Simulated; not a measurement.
Relaxation of Al(Me)Cl (intended: SMILES [CH3][Al][Cl]; torsions set: Cl6-Al1-C2-H3 = 0 deg). Method: PBE0/def2-TZVP, unrestricted.

Input:
```yaml
crystal:
  periodic: [false, false, false]
  atoms:
    - { symbol: Al, position_ang: [0.7416, -0.6195, 0.9936] }
    - { symbol: C, position_ang: [-0.0425, 0.5681, -0.4447] }
    - { symbol: H, position_ang: [-0.9837, 0.171, -0.8395] }
    - { symbol: H, position_ang: [0.6375, 0.6719, -1.2953] }
    - { symbol: H, position_ang: [-0.2472, 1.5729, -0.0658] }
    - { symbol: Cl, position_ang: [-0.1056, -2.3643, 1.6517] }
basis:
  gaussian: { orbitals: def2-TZVP }
hamiltonian:
  xc: pbe0
magnetization:
  spin_polarized: true
  initial_magnetization: 1
relax:
  f_tol: 0.004
  max_steps: 150
  escape_saddle: false
```

Output:

```
[...]
integrals: 0.04 GiB planned
859 factors; their error is unknown
mean field: 0.53 GiB planned
mean field evaluation 1: about -20191.8518 eV, gradient 3.8e1 eV
mean field evaluation 2: about -20186.0883 eV, gradient 4.5e1 eV
mean field evaluation 4: about -20198.7640 eV, gradient 2.4e0 eV
mean field evaluation 8: about -20198.7893 eV, gradient 3.6e-2 eV
mean field evaluation 16: about -20198.8348 eV, gradient 6.2e-5 eV
mean field -20198.83476776 eV, -742.2934864531 hartree, gradient 1.7e-5 eV, S^2 0.752586; 0 other end points of the search recorded, 0 dependent functions left out
the calculation of the forces begins
reference -20198.83479734 eV, -742.2934875403 hartree; 20, 19 occupied and 103, 104 virtual orbitals, 859 factors
relax step   1: F+E_penalty+E_count = -20198.83476776 eV  Δ(F+E_penalty+E_count) = +0.000e0 eV  max|allowed force component| = 1.533e0 eV/Å  Δτ_max = 0.0000 Å  (30 SCF iters, accepted)
these checks for a lower state are left out or cut short: starts, cluster_reference, orbital_swaps, neighbouring_geometries, increment
integrals: 0.04 GiB planned
859 factors; their error is unknown
mean field: 0.53 GiB planned
mean field -20198.91852537 eV, -742.2965644886 hartree, gradient 2.4e-5 eV, S^2 0.752549; 0 other end points of the search recorded, 0 dependent functions left out
the calculation of the forces begins
reference -20198.91855482 eV, -742.2965655708 hartree; 20, 19 occupied and 103, 104 virtual orbitals, 859 factors
relax step   2: F+E_penalty+E_count = -20198.91852537 eV  Δ(F+E_penalty+E_count) = -8.376e-2 eV  max|allowed force component| = 2.212e-1 eV/Å  Δτ_max = 0.0916 Å  (31 SCF iters, accepted)
these checks for a lower state are left out or cut short: starts, cluster_reference, orbital_swaps, neighbouring_geometries, increment
integrals: 0.04 GiB planned
859 factors; their error is unknown
mean field: 0.53 GiB planned
mean field evaluation 32: about -20198.9242 eV, gradient 1.8e-5 eV
mean field -20198.92424863 eV, -742.2967748145 hartree, gradient 1.8e-5 eV, S^2 0.752462; 0 other end points of the search recorded, 0 dependent functions left out
the calculation of the forces begins
reference -20198.92427803 eV, -742.2967758950 hartree; 20, 19 occupied and 103, 104 virtual orbitals, 859 factors
relax step   3: F+E_penalty+E_count = -20198.92424863 eV  Δ(F+E_penalty+E_count) = -5.723e-3 eV  max|allowed force component| = 3.620e-2 eV/Å  Δτ_max = 0.0425 Å  (32 SCF iters, accepted)
these checks for a lower state are left out or cut short: starts, cluster_reference, orbital_swaps, neighbouring_geometries, increment
integrals: 0.04 GiB planned
859 factors; their error is unknown
mean field: 0.53 GiB planned
mean field -20198.92455241 eV, -742.2967859781 hartree, gradient 1.8e-5 eV, S^2 0.752450; 0 other end points of the search recorded, 0 dependent functions left out
the calculation of the forces begins
reference -20198.92458178 eV, -742.2967870576 hartree; 20, 19 occupied and 103, 104 virtual orbitals, 859 factors
relax step   4: F+E_penalty+E_count = -20198.92455241 eV  Δ(F+E_penalty+E_count) = -3.038e-4 eV  max|allowed force component| = 1.360e-2 eV/Å  Δτ_max = 0.0122 Å  (32 SCF iters, accepted)
these checks for a lower state are left out or cut short: starts, cluster_reference, orbital_swaps, neighbouring_geometries, increment
integrals: 0.04 GiB planned
859 factors; their error is unknown
mean field: 0.53 GiB planned
mean field -20198.92457975 eV, -742.2967869828 hartree, gradient 1.0e-5 eV, S^2 0.752452; 0 other end points of the search recorded, 0 dependent functions left out
the calculation of the forces begins
reference -20198.92460912 eV, -742.2967880622 hartree; 20, 19 occupied and 103, 104 virtual orbitals, 859 factors
relax step   5: F+E_penalty+E_count = -20198.92457975 eV  Δ(F+E_penalty+E_count) = -2.734e-5 eV  max|allowed force component| = 6.888e-3 eV/Å  Δτ_max = 0.0031 Å  (26 SCF iters, accepted)
these checks for a lower state are left out or cut short: starts, cluster_reference, orbital_swaps, neighbouring_geometries, increment
integrals: 0.04 GiB planned
859 factors; their error is unknown
mean field: 0.53 GiB planned
mean field -20198.92457338 eV, -742.2967867487 hartree, gradient 1.7e-5 eV, S^2 0.752460; 0 other end points of the search recorded, 0 dependent functions left out
the calculation of the forces begins
reference -20198.92460274 eV, -742.2967878279 hartree; 20, 19 occupied and 103, 104 virtual orbitals, 859 factors
relax step   6: F+E_penalty+E_count = -20198.92457338 eV  Δ(F+E_penalty+E_count) = +6.370e-6 eV  max|allowed force component| = 1.935e-2 eV/Å  Δτ_max = 0.0018 Å  (26 SCF iters, rejected (line search))
these checks for a lower state are left out or cut short: starts, cluster_reference, orbital_swaps, neighbouring_geometries, increment
integrals: 0.04 GiB planned
859 factors; their error is unknown
mean field: 0.53 GiB planned
mean field -20198.92458217 eV, -742.2967870720 hartree, gradient 1.1e-5 eV, S^2 0.752455; 0 other end points of the search recorded, 0 dependent functions left out
the calculation of the forces begins
reference -20198.92461154 eV, -742.2967881513 hartree; 20, 19 occupied and 103, 104 virtual orbitals, 859 factors
relax step   7: F+E_penalty+E_count = -20198.92458217 eV  Δ(F+E_penalty+E_count) = -2.427e-6 eV  max|allowed force component| = 5.587e-4 eV/Å  Δτ_max = 0.0009 Å  (25 SCF iters, accepted)
integrals: 0.04 GiB planned
859 factors; their error is unknown
mean field: 0.53 GiB planned
mean field evaluation 64: about -20198.8768 eV, gradient 3.7e-1 eV
mean field -20198.92458217 eV, -742.2967870720 hartree, gradient 1.1e-5 eV, S^2 0.752455; 1 other end points of the search recorded, 0 dependent functions left out
the calculation of the forces begins
reference -20198.92461154 eV, -742.2967881513 hartree; 20, 19 occupied and 103, 104 virtual orbitals, 859 factors
Total energy: -20198.92461154 eV, -742.2967881513 hartree
Atom 0 at     0.803139    -0.532732     0.975965 Å, force    -0.000090    -0.000291     0.000357 eV/Å
Atom 1 at    -0.037358     0.552477    -0.430580 Å, force     0.000376     0.000559    -0.000158 eV/Å
Atom 2 at    -0.968611     0.086932    -0.762437 Å, force    -0.000286    -0.000192     0.000006 eV/Å
Atom 3 at     0.636135     0.655127    -1.286108 Å, force    -0.000115    -0.000203     0.000015 eV/Å
Atom 4 at    -0.252287     1.558398    -0.059249 Å, force    -0.000026    -0.000109     0.000004 eV/Å
Atom 5 at    -0.180919    -2.320101     1.562409 Å, force     0.000141     0.000236    -0.000224 eV/Å
Dipole moment:     0.110804     0.354502    -0.177977 e Å
```

Vibrations at the relaxed geometry, end of the output:

```
the calculation of the forces begins
reference -20198.92460400 eV, -742.2967878742 hartree; 20, 19 occupied and 103, 104 virtual orbitals, 859 factors
WARN: phonons: modes at or below zero, which the zero-point energy, F, S and C_V leave out: 1, the lowest at -56.62 cm⁻¹ …
Total energy: -20198.92460793 eV, -742.2967880186 hartree
Atom 0 at     0.803139    -0.532732     0.975965 Å, force    -0.000062    -0.000238     0.000342 eV/Å
Atom 1 at    -0.037358     0.552477    -0.430580 Å, force     0.000369     0.000550    -0.000163 eV/Å
Atom 2 at    -0.968611     0.086932    -0.762437 Å, force    -0.000282    -0.000201     0.000015 eV/Å
Atom 3 at     0.636135     0.655127    -1.286108 Å, force    -0.000113    -0.000210     0.000021 eV/Å
Atom 4 at    -0.252287     1.558398    -0.059249 Å, force    -0.000024    -0.000114     0.000013 eV/Å
Atom 5 at    -0.180919    -2.320101     1.562409 Å, force     0.000113     0.000213    -0.000229 eV/Å
Dipole moment:     0.110804     0.354501    -0.177977 e Å
Vibrations: -56.62 162.43 467.27 602.64 625.16 665.12 1180.75 1426.69 1433.76 3039.39 3127.78 3140.85 cm⁻¹, zero-point energy 0.983929 eV
```

Outcome: the intended bonds are there; first-order saddle, 57i cm⁻¹. The symmetry of the start probably held the run here. Following the imaginary mode down leads 0.19 kcal/mol lower, to a minimum (same bonds; Cs). <S²> = 0.75. Bonds are judged by distance (1.2 times the sum of covalent radii, 1.32 for bridging hydrogen, 1.5 where pieces are held stiffly; atoms across a flat four-ring of two O, N, S or halogen bridges, and doubly bridged s-block atoms, are not joined).
